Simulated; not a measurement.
`[CH3][GeH]([F])[N]=C=O` + H₂Se → `[CH3][GeH]([F])[SeH]` + `N=C=O` at 700 K and 1 bar (ligand exchange at a Ge–N bond).

Computed with an electronic-structure code on PBE0-D4/def2-TZVP structures; ΔE is electronic, products minus reactants. CCSD(T)/CBS adds triple-zeta CCSD(T) − MP2 to the extrapolated MP2 energy (def2 sets, frozen cores). This one scheme is used for every species. For Ge, Se outer-core shells are correlated without core-valence functions, which leaves a few kJ/mol of doubt a bond. Scalar relativity is left out up to krypton. Each species was taken in one conformer, which may not be the lowest.

| species | CCSD(T)/CBS energy (Eh) | H − E (kJ/mol) | S (J/(mol·K)) |
| --- | --- | --- | --- |
| `[CH3][GeH]([F])[N]=C=O` | -2384.36410 | 241.5 | 507.3 |
| H₂Se | -2401.89790 | 61.1 | 251.1 |
| `[CH3][GeH]([F])[SeH]` | -4617.74462 | 219.0 | 470.2 |
| `N=C=O` | -168.51995 | 89.3 | 283.6 |

H − E and S are ideal-gas, rigid-rotor, harmonic terms from PBE0-D4/def2-TZVP, for one conformer and one mirror image of each species. 1 Eh = 2625.50 kJ/mol, R = 8.31446 J/(mol·K).

**Question.** By hand: ΔE, ΔH, ΔS and ΔG.

**Answer.** ΔE = (-4617.74462) + (-168.51995) − (-2384.36410) − (-2401.89790) = -0.00257 Eh = -6.7 kJ/mol. Δ(H − E) = 219.0 + 89.3 − 241.5 − 61.1 = 5.7, so ΔH = -1.0 kJ/mol. ΔS = 470.2 + 283.6 − 507.3 − 251.1 = -4.6 J/(mol·K). ΔG = -1.0 − 700 × (-4.6)/1000 = 2.2 kJ/mol.

**Question.** By hand: the equilibrium constant, and the temperature at which ΔG would vanish if ΔH and ΔS stayed fixed.

**Answer.** log₁₀ K = −ΔG/(RT ln 10) = -0.2. ΔG = 0 at ΔH/ΔS = 217 K, though so small a ΔH makes that figure unsure.

TΔS isn't small against ΔH here. The sign of ΔG lies within the doubt. A doubt of 5 kJ/mol in ΔE shifts log₁₀ K by 0.4 here. Other conformers and mirror images would add mixing entropy, several J/(mol·K) or more a flexible species. Modes under 60 cm⁻¹, often nearly free rotors, make the harmonic entropy too high. These are equilibria of isolated gas molecules and say nothing of rates. Largest T1 diagnostic: 0.018 (customary marks: 0.02 for closed shells, 0.045 for open ones).

Wall-clock times of runs on species here (3 to 10 atoms): PBE0-D4/def2-TZVP relaxation (4 runs), 3.7 s to 2.7 min each; PBE0-D4/def2-TZVP vibrational analysis (4 runs), 4.5 s to 3.3 min each. They ran on 2 to 4 threads of various AMD EPYC and Arm Neoverse processors (where recorded). Some hosts were shared, and the program was a development build.
